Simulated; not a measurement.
The numbers below are computed, except where a source is named.
No91.875+, configuration [He] 2s2 2p(1/2: 2, 3/2: 3.125) 3s1 (fractional occupations, a model configuration). Code: a radial shooting solver on a logarithmic mesh with Libxc functionals. Model: Dirac Kohn-Sham, BLYP, spin-unpolarised, spherical densities, finite nucleus; Fermi nuclear charge, rms radius 5.9 fm (estimated from 0.836 A^(1/3) + 0.57 fm).

Normalised radial functions P(r) = r R(r) (large component), r in bohr:

| r | 2s1/2 |
|---|---|
| 0.0004929 | 1.0422 |
| 0.0006788 | 1.2669 |
| 0.0009274 | 1.5160 |
| 0.001277 | 1.7966 |
| 0.001745 | 2.0802 |
| 0.002403 | 2.3523 |
| 0.003283 | 2.5501 |
| 0.004521 | 2.6049 |
| 0.006176 | 2.4085 |
| 0.008505 | 1.8240 |
| 0.01162 | 0.7809 |
| 0.016 | -0.7675 |
| 0.02186 | -2.5189 |
| 0.0301 | -4.0385 |
| 0.04113 | -4.6027 |
| 0.05664 | -3.8877 |
| 0.07737 | -2.3479 |
| 0.1066 | -0.8985 |
| 0.1456 | -0.1987 |
| 0.2005 | -0.0191 |
| 0.2739 | -0.0007 |
| 0.3771 | 0.0000 |

2s1/2: eigenvalue -39103 eV, 1 radial node at r = 0.0138 bohr, <r> = 0.0471 bohr, 90 % of the charge inside 0.0752 bohr.

Timing: the calculation behind this took 0.04 s on one thread (processor not recorded).
